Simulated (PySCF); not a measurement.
An unknown is described by computed data only.

Formula: C4H6ClFO2.

| Property | Result |
| --- | --- |
| UV, first state | lowest singlet excitation: 5.76 eV (215 nm, f = 0.002) [TDDFT PBE0/def2-SVPD] |
| 13C NMR | chemical shifts (computed TMS as zero) by class: 173.2 (1 C), 121.4 (1 C), 50.5 (1 C), 31.5 (1 C) ppm [GIAO PBE0/pcSseg-1] |
| UV, strongest line | among the 8 lowest singlet transitions: S8 at 8.35 eV (148 nm, f = 0.082) [TDDFT PBE0/def2-SVPD] |
| Triplet | lowest triplet excitation (Tamm–Dancoff): 5.25 eV [TDA PBE0/def2-SVPD] |
| Rotational structure | rotational constants A, B, C: 3.185, 1.038, 0.944 GHz [GFN2-xTB] |
| Polarisability | 70.7 au [PBE0/def2-SVPD] |
| NMR, other nuclei | isotropic shieldings of nuclei other than C and H, by class: -97 (1 O), 114 (1 O), 288 (1 F), 605 (1 Cl) ppm [GIAO PBE0/pcSseg-1] |

Electronic properties: PySCF, gas phase, density fitting. Levels stand in brackets. Geometry: GFN2-xTB, one conformer, isolated molecule. NMR values are class means; diastereotopic atoms form classes of their own.

**Question.** Propose a structure and show how it fits.

**Answer.** Numbering: `[CH3:1][C@@:2]([F:3])([Cl:4])[CH2:5][C:6](=[O:7])[OH:8]`. Its formula, C4H6ClFO2, gives 1 degree of unsaturation: 0 rings and 1 π bond in the structure found. 4 carbons fall into 4 classes; from least to most shielded: carboxylic acid carbon [C6] (173.2 ppm), sp3 C–F carbon [C2] (121.4 ppm), sp3 carbon next to a carbonyl [C5] (50.5 ppm), methyl carbon [C1] (31.5 ppm). The other shieldings belong to: -97 ppm, acid carbonyl oxygen [O7]; 114 ppm, acid hydroxyl oxygen [O8]; 288 ppm, alkyl fluorine [F3]; 605 ppm, chlorine on a fluorinated carbon [Cl4]. S1 is mainly HOMO→LUMO (weight 0.88); the largest Löwdin shares of the orbital it empties are 0.57 on the acid carbonyl oxygen, 0.10 on the chlorine on a fluorinated carbon, 0.09 on the acid hydroxyl oxygen and 0.09 on the sp3 carbon next to a carbonyl, of the orbital it fills 0.31 on the carboxylic acid carbon, 0.23 on the acid carbonyl oxygen, 0.11 on the acid hydroxyl oxygen and 0.11 on the chlorine on a fluorinated carbon. The optimised geometry has point group C1 and is an asymmetric top. Structure: `C[C@@](F)(Cl)CC(=O)O`. Computed isomers that give other values at the same levels: `F[C@H](Cl)C1OCCO1` (lowest singlet excitation: 7.02 eV (177 nm, f = 0.020)); `COC(=O)[C@@H](F)CCl` (rotational constant A: 4.464 GHz; this holds for the one conformer computed); `COC[C@H](F)C(=O)Cl` (13C chemical shifts (computed TMS as zero) by class: 181.8 (1 C), 94.9 (1 C), 76.4 (1 C), 61.9 (1 C) ppm). The assignments are read from this structure; whether some other isomer fits the data as well wasn't checked. The mirror image fits equally.

Conformer computed: `[CH3:1][C@@:2]([F:3])([Cl:4])[CH2:5][C:6](=[O:7])[OH:8]`: C1–C2–C5–C6 67°, C2–C5–C6–O7 -57°, H–O8–C6–C5 -179°.

Run times: 5 timed runs behind this (inputs of 14 atoms) needed 29 to 81 s of wall time each (median 46 s), on one thread of AMD EPYC 9R45 or Arm Neoverse V2 (where recorded). For example: TDDFT PBE0/def2-SVPD (2 runs), 42 to 46 s each; PBE0/pcSseg-1 NMR shielding (2 runs), 56 to 81 s each. This isn't a like-for-like benchmark. Some hosts were shared with other jobs.
